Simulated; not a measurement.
Results of a calculation; reference values are marked as such.
Species: Sn XXIX. Configuration: [Ar] 3d4 (the NIST ground configuration).

Code: a radial shooting solver on a logarithmic mesh with Libxc functionals. Model: Dirac Kohn-Sham, PBE, spin-unpolarised, spherical densities, point nucleus; open shells are shared between the two j in proportion to 2j + 1.

Energy parts (eV):
part                       energy
total                 -154387.226
kinetic                163258.941
electron-nucleus      -346718.979
Hartree                 32437.264
exchange-correlation    -3364.452

Orbitals (lengths in bohr, moments of r in powers of bohr; <r^-3> diverges for s and p1/2):
[
 {"orbital": "1s1/2", "occ.": "2", "eigenvalue (eV)": "-30224.46", "<r^-3>": "-", "small-component weight": "3.37e-02"},
 {"orbital": "2s1/2", "occ.": "2", "eigenvalue (eV)": "-5581.857", "<r^-3>": "-", "small-component weight": "7.22e-03"},
 {"orbital": "2p1/2", "occ.": "2", "eigenvalue (eV)": "-5301.713", "<r^-3>": "-", "small-component weight": "7.22e-03"},
 {"orbital": "2p3/2", "occ.": "4", "eigenvalue (eV)": "-5068.841", "<r^-3>": "4344", "small-component weight": "6.90e-03"},
 {"orbital": "3s1/2", "occ.": "2", "eigenvalue (eV)": "-1890.455", "<r^-3>": "-", "small-component weight": "2.40e-03"},
 {"orbital": "3p1/2", "occ.": "2", "eigenvalue (eV)": "-1782.146", "<r^-3>": "-", "small-component weight": "2.35e-03"},
 {"orbital": "3p3/2", "occ.": "4", "eigenvalue (eV)": "-1731.946", "<r^-3>": "957.1", "small-component weight": "2.27e-03"},
 {"orbital": "3d3/2", "occ.": "1.6", "eigenvalue (eV)": "-1555.474", "<r^-3>": "157.2", "small-component weight": "2.15e-03"},
 {"orbital": "3d5/2", "occ.": "2.4", "eigenvalue (eV)": "-1544.274", "<r^-3>": "147.0", "small-component weight": "2.13e-03"},
 {"orbital": "4s1/2", "occ.": "0", "eigenvalue (eV)": "-924.9362", "<r^-3>": "-", "small-component weight": "1.07e-03"},
 {"orbital": "4p1/2", "occ.": "0", "eigenvalue (eV)": "-880.5779", "<r^-3>": "-", "small-component weight": "1.04e-03"},
 {"orbital": "4p3/2", "occ.": "0", "eigenvalue (eV)": "-863.7290", "<r^-3>": "324.4", "small-component weight": "1.02e-03"}
]

The highest occupied level is 3d5/2 at -1544.3 eV. The density falls to 0.001 e/bohr^3 at r = 0.95 bohr.

Time and hardware: the run behind this took 0.09 s on one thread (processor not recorded).
